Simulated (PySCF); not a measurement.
**Nuclear quadrupole coupling in `C=C/C=C/C=C/OC=O`**

Species: C7H8O2.
Structure used (GFN2-xTB), in Å, numbered top down from 1:
```xyz
17
C7H8O2 angstrom
C     -1.1220    2.3258   -3.4043
C     -0.2748    1.6908   -2.5960
C     -0.6889    0.9071   -1.4642
C      0.1648    0.2653   -0.6467
C     -0.2551   -0.5140    0.4800
C      0.6016   -1.1483    1.2850
O      0.1489   -1.8859    2.3565
C      1.0384   -2.4993    3.1294
O      2.2271   -2.4897    3.0048
H     -2.1877    2.2842   -3.2481
H     -0.7828    2.9060   -4.2448
H      0.7914    1.7478   -2.7735
H     -1.7539    0.8460   -1.2810
H      1.2301    0.3248   -0.8275
H     -1.3153   -0.5849    0.6783
H      1.6763   -1.1301    1.1587
H      0.4949   -3.0337    3.9256
```

Field gradients from the PBE0/pcSseg-1 density (PySCF, non-relativistic), principal values in atomic units, ordered |Vxx| ≤ |Vyy| ≤ |Vzz|:

```csv
atom,Vxx,Vyy,Vzz
O7,-0.6991,-0.8888,1.5878
O9,0.5734,1.0406,-1.6140
```

Problem. Find the asymmetry η = (Vxx − Vyy)/Vzz and the couplings χ = eQV/h (234.96 MHz × Q in barn × V in au), with Q(17O) = −0.0256 b.

Solution. 
```json
{"atom": "O7", "environment": "ester single-bonded oxygen", "nucleus": "17O", "η": "0.12", "χzz (MHz)": "-9.55", "χxx (MHz)": "4.21", "χyy (MHz)": "5.35"}
{"atom": "O9", "environment": "ester carbonyl oxygen", "nucleus": "17O", "η": "0.29", "χzz (MHz)": "9.71", "χxx (MHz)": "-3.45", "χyy (MHz)": "-6.26"}
```

The tensor is traceless: Vxx + Vyy + Vzz = 0.

Problem. What is Vzz at O9 in SI units (1 au = 9.71736 × 10²¹ V/m²)?

Solution. -1.6140 au = -15.684 × 10²¹ V/m².

Were the hydrogens deuterons (Q(2H) = 0.00286 b), χzz would run from 185 kHz (H17) to 228 kHz (H11).

The structure is a single GFN2-xTB conformer in the gas phase; no vibrational or solvent corrections. GFN2-xTB bond lengths can be off by several hundredths of an ångström, more for odd bonds, and the gradients follow them. A larger basis could move these couplings by a tenth or more.

The PBE0/pcSseg-1 NMR shielding run behind this (17 atoms in its input) took 37 s on one thread of Intel Xeon Platinum 8488C, with a peak memory of 0.86 GiB. The host was shared with other jobs, which can slow a run.
